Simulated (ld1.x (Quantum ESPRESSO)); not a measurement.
Configuration tests for La (Z = 57) (TM semilocal)

lanthanum, norm-conserving Troullier–Martins (semilocal form), made with ld1.x (Quantum ESPRESSO) 7.5 (LDA (PZ), scalar-relativistic). Core [Kr] 4d10, reference 4f0 5s2 5p6 5d1 6s2 6p0. Waves: 5s (bound): rc 1.95 bohr; 5d (bound): rc 2.50 bohr; 4f (bound, empty): rc 1.80 bohr; 5p (bound): rc 1.65 bohr. Local part: the p channel. Core correction: a·sin(br)/r model core inside 1.05 bohr.

Occupied shells without a wave of their own: 6s. They enter only through the test configuration that unscreens the potential, and ld1.x also counts them in the model core charge.

Energies are relative to the spin-unpolarised reference configuration 4f0 5s2 5p6 5d1 6s2 6p0; without spin polarisation the order of configurations can differ from experiment. Spin-polarised rows fill each open shell by Hund’s rule, majority spin first. Not all tests gave a result: 1 of 9 tests not solved or not reliable. Left out of the table: 4f0 5s2 5p6 5d0 6s2 6p1 (solver errors, printed error -35.4 eV).

ld1.x takes every shell without a wave as core, so the model core holds the 6s electrons as well and exchange and correlation see them twice. This cancels in the reference configuration, but the file is broken for other ones, and its errors say nothing about a proper core correction.

```tsv
valence configuration	charge	ΔE all-electron (eV)	error AE − PS (meV)
4f0 5s2 5p6 5d1 6s1 6p0	+1	6.163	-321
4f0 5s2 5p6 5d1 6s0 6p0	+2	17.315	-1102
4f0 5s2 5p6 5d0 6s0 6p0	+3	36.416	-1705
4f0 5s2 5p6 5d0 6s2 6p0	+1	6.526	-42
4f0 5s2 5p6 5d2 6s0 6p0	+1	6.310	-600
4f0 5s2 5p6 5d2 6s1 6p0	0	0.828	-147
4f0 5s2 5p6 5d1 6s2 6p0 (spin-polarised)	0	-0.097	-9.6
4f0 5s2 5p6 5d1 6s1 6p0 (spin-polarised)	+1	5.737	-428
```

These tests converged, but a pseudo level misses the all-electron one widely, so the file describes the atom poorly there or has found another state: 4f0 5s2 5p6 5d0 6s0 6p0: empty 6p by 11.0 eV.

Timing: the calculation behind this took 2.5 s on one thread (processor not recorded).
